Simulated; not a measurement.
Reactions of CH6FGaGe (`[CH3][GaH][GeH2][F]`).

Gas-phase electronic energies from the program, PBE0-D4/def2-TZVP geometries. CCSD(T)/CBS is the MP2 limit (def2-TZVPP, def2-QZVPP) plus CCSD(T) − MP2 in def2-TZVPP, frozen cores. This one scheme is used for every species. For Ga, Ge outer-core shells are correlated without core-valence functions, which leaves a few kJ/mol of doubt a bond. Scalar relativity is left out up to krypton. One conformer a species, not always the lowest.

(1) Order these by ΔE at CCSD(T)/CBS, lowest first. (Estimate.)
A. `[CH3][GaH][GeH2][F]` + `CCNC` → `CC[N](C)[GaH][CH3]` + `[F][GeH3]`
B. `[CH3][GaH][GeH2][F]` + H₂S → `[F][GeH2][SH]` + `[CH3][GaH2]`
C. `[CH3][GaH][GeH2][F]` + CH₃OH → `C[O][GaH][CH3]` + `[F][GeH3]`
D. `[CH3][GaH][GeH2][F]` + SiH₄ → `[CH3][GaH][SiH3]` + `[F][GeH3]`
E. `[CH3][GaH][GeH2][F]` → `[CH3][GaH2]` + `[F][GeH]`
F. `[CH3][GaH][GeH2][F]` + `[NH2][GeH3]` → `[F][GeH2][NH][GeH3]` + `[CH3][GaH2]`
G. `[CH3][GaH][GeH2][F]` + `NBF` → `[CH3][GaH][NH2]` + `F[BH][GeH2][F]`

Largest T1 diagnostic: 0.014, for `[F][GeH]`.

Results:

(1) C (-34.3 kJ/mol), A (-22.8 kJ/mol), B (-13.6 kJ/mol), F (+1.4 kJ/mol), D (+21.8 kJ/mol), G (+132.4 kJ/mol), E (+152.7 kJ/mol).

Wall times of runs on species here: PBE0-D4/def2-TZVP vibrational analysis (15 runs), 2.9 s to 2.5 min each. They ran on 2 to 4 threads of AMD EPYC 7R13 or Arm Neoverse V1 (where recorded), plus one NVIDIA H100 GPU for one of the runs. Some shared hosts and GPUs; development build.
